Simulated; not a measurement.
Species: Sm3+. Configuration: [Xe] 4f5 (the NIST ground configuration).

Method: scalar-relativistic Kohn-Sham, PBE, spin-polarised, spherical densities, finite nucleus; open shells are filled with parallel spins first (spin-orbit coupling, left out, can overturn this in heavy ions); Fermi nuclear charge, rms radius 5.0819 fm; computed with a radial shooting solver on a logarithmic mesh with Libxc functionals.

Energy parts (hartree):
total: -10425.1997
kinetic: 11142.7042
electron-nucleus: -25312.2564
Hartree: 3978.8289
exchange-correlation: -234.4763

Orbitals (lengths in bohr, moments of r in powers of bohr; r(max) is where P^2 peaks; r(90%) holds 90 % of the orbital's charge):
\begin{tabular}{lrrrrrr}
orbital & occ. & eigenvalue (hartree) & r(max) & <r^4> & r(90%) & <r> \\ \hline
1s up & 1 & -1716.297 & 0.01449 & 1.317e-06 & 0.0411 & 0.02274 \\
1s down & 1 & -1716.297 & 0.01449 & 1.317e-06 & 0.0411 & 0.02274 \\
2s up & 1 & -281.4183 & 0.08215 & 0.0002121 & 0.150 & 0.09701 \\
2s down & 1 & -281.4174 & 0.08215 & 0.0002121 & 0.150 & 0.09701 \\
2p up & 3 & -251.1729 & 0.06635 & 0.0001573 & 0.139 & 0.08548 \\
2p down & 3 & -251.1723 & 0.06635 & 0.0001573 & 0.139 & 0.08547 \\
3s up & 1 & -62.59614 & 0.2337 & 0.008338 & 0.374 & 0.2550 \\
3s down & 1 & -62.53344 & 0.2336 & 0.008314 & 0.374 & 0.2549 \\
3p up & 3 & -53.13906 & 0.2291 & 0.008725 & 0.379 & 0.2534 \\
3p down & 3 & -53.07670 & 0.2290 & 0.008695 & 0.379 & 0.2532 \\
3d up & 5 & -40.32364 & 0.1878 & 0.007049 & 0.360 & 0.2311 \\
3d down & 5 & -40.27568 & 0.1877 & 0.007013 & 0.360 & 0.2309 \\
4s up & 1 & -13.41994 & 0.5392 & 0.2072 & 0.831 & 0.5785 \\
4s down & 1 & -13.26388 & 0.5391 & 0.2071 & 0.830 & 0.5784 \\
4p up & 3 & -10.30716 & 0.5627 & 0.2711 & 0.890 & 0.6121 \\
4p down & 3 & -10.15140 & 0.5624 & 0.2713 & 0.890 & 0.6121 \\
4d up & 5 & -5.93691 & 0.5867 & 0.4333 & 1.00 & 0.6676 \\
4d down & 5 & -5.78195 & 0.5863 & 0.4374 & 1.00 & 0.6682 \\
4f up & 5 & -1.24401 & 0.6047 & 2.619 & 1.52 & 0.8955 \\
4f down & 0 & -1.10576 & 0.6066 & 3.292 & 1.60 & 0.9277 \\
5s up & 1 & -2.64591 & 1.242 & 6.460 & 1.96 & 1.370 \\
5s down & 1 & -2.56177 & 1.254 & 6.820 & 1.99 & 1.388 \\
5p up & 3 & -1.86311 & 1.396 & 11.69 & 2.28 & 1.573 \\
5p down & 3 & -1.80024 & 1.414 & 12.52 & 2.32 & 1.599 \\
\end{tabular}

The highest occupied level is 4f up at -33.851 eV. For comparison, the ionisation energy in NIST's Atomic Spectra Database is 41.6 eV (semi-empirical). In exact Kohn-Sham theory the highest level is minus the ionisation energy, but local and semilocal functionals leave it too shallow, through self-interaction and a potential that decays too fast; potentials with the right tail come closer. The electron density at the nucleus is 5.568e+05 e/bohr^3 (large components only).

Cost: the run behind this took 0.27 s of wall time on one thread (processor not recorded).
